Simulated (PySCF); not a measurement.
H4FGeN (SMILES [NH2][GeH2][F]), singlet, geometry from GFN2-xTB; PBE0/6-31G*, IEF-PCM(water) in PySCF.

This input is right and runs as meant.

Here is a job for PySCF.
```python
from pyscf import gto, scf, dft, solvent

mol = gto.M(
    atom='''
Ge   -0.16999883    0.26950503    0.17783452
N     1.57117145   -0.07690653   -0.09898331
F    -0.92787990   -1.01905893   -0.70447340
H    -0.56257603    1.52737144   -0.52871708
H    -0.76136107    0.09561165    1.55452230
H     1.85284718   -1.04483087   -0.02617447
H     2.26377135    0.50756269    0.34280833
''',
    basis='6-31g*',
    verbose=4,
)

mf = dft.RKS(mol)
mf.xc = 'pbe0'
mf = mf.PCM()
mf.with_solvent.method = 'IEF-PCM'
mf.with_solvent.eps = 78.3553
mf.kernel()
```

It converges to -2233.32326 Eh.

Edit:
```diff
 mf.with_solvent.method = 'IEF-PCM'
-mf.with_solvent.eps = 78.3553
+mf.with_solvent.eps = 'water'
 mf.kernel()
```

Q: What happens when this is run?

A: Eps was given the solvent's name. The program stops before any SCF cycle: `TypeError: unsupported operand type(s) for -: 'str' and 'float'`.

Edit:
```diff
 mf.xc = 'pbe0'
-mf = mf.PCM()
-mf.with_solvent.method = 'IEF-PCM'
-mf.with_solvent.eps = 78.3553
+mf.PCM()
 mf.kernel()
```

Q: Predict the outcome of the edited job.

A: mf.PCM() returns a new object, which wasn't kept. The run ends without an error, but with the wrong result: -2233.31350 Eh against -2233.32326 Eh for the correct input (6.12 kcal/mol).

Edit:
```diff
 mf.with_solvent.method = 'IEF-PCM'
-mf.with_solvent.eps = 78.3553
+mf.with_solvent.eps = 1.78
 mf.kernel()
```

Q: What happens when this is run?

A: The optical dielectric constant of water was typed for the static one. The run ends without an error, but with the wrong result: -2233.31669 Eh against -2233.32326 Eh for the correct input (4.13 kcal/mol).
